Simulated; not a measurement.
`CB(N)CCl` + `OBCl` → `CB(N)B(O)Cl` + `CCl`  (formal exchange of groups at a B–C bond)

Gas-phase electronic energies from the program, PBE0-D4/def2-TZVP geometries. CCSD(T)/CBS adds triple-zeta CCSD(T) − MP2 to the extrapolated MP2 energy (def2 sets, frozen cores). This one scheme is used for every species. DFT in def2-TZVPP. Each species was taken in one conformer, which may not be the lowest.

Is it downhill or uphill in electronic energy at CCSD(T)/CBS, and by how much? (Estimate.)

Computed: Uphill: ΔE = +19.9 kJ/mol.

What do these levels give: ωB97M-V, B2PLYP, r2SCAN, PBE0, CCSD/def2-TZVPP, MP2/def2-QZVPP? (Best estimate.)

Computed: ωB97M-V 22.7, B2PLYP 21.3, r2SCAN 19.7, PBE0 17.6, CCSD/def2-TZVPP 21.2, MP2/def2-QZVPP 23.9 kJ/mol.

Largest T1 diagnostic among the species: 0.013.

Wall times of runs on species here: CCSD(T)/def2-QZVPP single point (2 runs), 28 s to 4.8 min each. They ran on 2 threads (processor not recorded). Development build of the program.
